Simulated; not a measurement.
System: SbF₂, charge 1, singlet. SbF2+ (SMILES [F][Sb+][F]).
B3LYP-D3(BJ)/def2-TZVP minimum from the program:
```xyz
3

Sb     0.2838     0.1166     0.1006
F     -0.9193     0.7170    -1.1729
F     -0.6886    -1.3775     0.6028
```
Charge +1, spin multiplicity 1.

Total energies in def2-TZVPP, 18 correlated electrons, 11 frozen orbitals. UHF or UKS for unpaired electrons; spin-orbit terms are left out. Cores are frozen in correlated methods (noble-gas shells, and filled d and f shells in the p block). Past Kr the def2 sets carry scalar-relativistic core potentials. Spin-orbit terms, left out, reach several kcal/mol for Br and I, and more for heavier atoms. The spin of F2Sb+ ([F][Sb+][F], singlet) was assumed, and the state is the lowest solution found for it.

```tsv
method	program	energy (Eh)	minus CCSDT(Q) (mEh)
HF	unnamed code	-437.96889	627.03
MP2	unnamed code	-438.57346	22.47
CCSD	unnamed code	-438.57294	22.99
CCSD(T)	unnamed code	-438.59418	1.75
CCSDT(Q)	unnamed code	-438.59593	0.00
```

Rough core times of the program's runs on a shared machine: CCSD(T) under 20 s, CCSDT(Q) 10 min.
